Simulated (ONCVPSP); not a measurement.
**ruthenium: ONCV pseudisation with PBEsol, scalar-relativistic reference atom.**

- Element: Ru
- Generator: ONCVPSP 4.0.1
- Type: optimised norm-conserving Vanderbilt (ONCV)
- Functional: PBEsol
- Relativity: scalar-relativistic
- Frozen core: [Ar] 3d10 4s2
- Valence charge: 14
- Reference configuration: 4p6 4d7 5s1
- Partial waves: 5s: rc 2.70 bohr, ncon 3, nbas 6, qcut 1.9 1/bohr, 2 projectors, debl 2.7 Ha; 4p: rc 1.55 bohr, ncon 5, nbas 9, qcut 7 1/bohr, 2 projectors, debl 1.1 Ha; 4d: rc 1.60 bohr, ncon 4, nbas 6, qcut 6.9 1/bohr, 2 projectors, debl 2.7 Ha
- Local potential: polynomial inside 1.10 bohr (lpopt 5, dvloc0 1 Ha)
- Core correction: none

All-electron outer shells of the reference configuration (PBEsol, scalar-relativistic, ld1.x):

```csv
shell,level (eV),outermost node (bohr),outermost maximum (bohr)
4s,-76.31,0.48,0.92
4p,-46.38,0.49,0.98
4d,-5.22,0.48,1.21
5s,-4.27,1.24,2.73
```

**Question.** Does the generator finish with these settings?

**Answer.** No. ONCVPSP 4.0.1 stopped with "test_data: must have ncon+3 <= nbas <= ncon+5, l= 2": the input breaks a rule of the program on the basis size: nbas must lie between ncon + 3 and ncon + 5.

Time and hardware: the ONCVPSP run behind this lasted 0.01 s of wall time on one thread (processor not recorded).
